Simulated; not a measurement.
Born–Oppenheimer molecular dynamics of ClH7OSi2 (11 atoms, charge 0, multiplicity 1). It starts at the highest image of a converged band. Of that band: Neighbouring images differ by up to 1.6 eV, so the band resolves the path poorly. A vibrational analysis at the climbing image gives one clearly imaginary mode, 1032i cm⁻¹: a first-order saddle point.

These are results of RKS PBE-D4/def2-SVP, not measurements.

```
ensemble                      : NVE (velocity Verlet)
time step                     : 0.5 fs
steps asked                   : 200
starting velocities drawn for : 300 K
seed                          : 3511
```

First frame:

```xyz
11
Properties=species:S:1:pos:R:3
Si 0.111 -0.100 -0.013
H 0.510 0.214 1.634
H 1.419 0.463 -0.472
H -1.083 0.797 0.068
Cl -0.425 -1.204 -1.823
O 0.097 -1.700 0.908
Si -0.171 -3.380 0.527
H 0.854 -3.839 -0.458
H 0.030 -4.053 1.853
H -1.573 -3.566 0.047
H 0.371 -0.982 1.711
```

(1) How far do the bonds stretch over the last three quarters of this one trajectory? (Pairs bonded in most of those frames.)

## Answers

(1) 
```tsv
bond	mean (Å)	spread (Å)	shortest	longest
Si1–H2	1.512	0.032	1.46	1.59
Si1–H3	1.508	0.011	1.49	1.53
Si1–H4	1.505	0.029	1.46	1.55
Si1–Cl5	2.167	0.123	1.97	2.31
O6–Si7	1.723	0.026	1.69	1.77
O6–H11	0.977	0.007	0.96	0.99
Si7–H8	1.508	0.052	1.43	1.59
Si7–H9	1.514	0.017	1.49	1.55
Si7–H10	1.500	0.009	1.49	1.52
```

Pairs bonded in part of these frames only: Si1–O6 16 %.

Mean temperature of the second half: 729 K. The conserved energy stayed within 0.085 meV per atom of its start (net change 0.019 meV per atom), so the integration is sound. The kinetic energy rose, since the run started high on the potential surface and went downhill. It ends in pieces (ClH3Si + H4OSi), so much of that is their flight and rotation, not heat. A run of 0.1 ps of so small a system gives no equilibrium averages. The orbitals stay closed-shell, which can raise the energy where a bond breaks towards radicals; this wasn't checked here.

Time of the run: 6.9 min on 2 threads of Arm Neoverse V1 (shared host), peak memory 0.14 GiB.
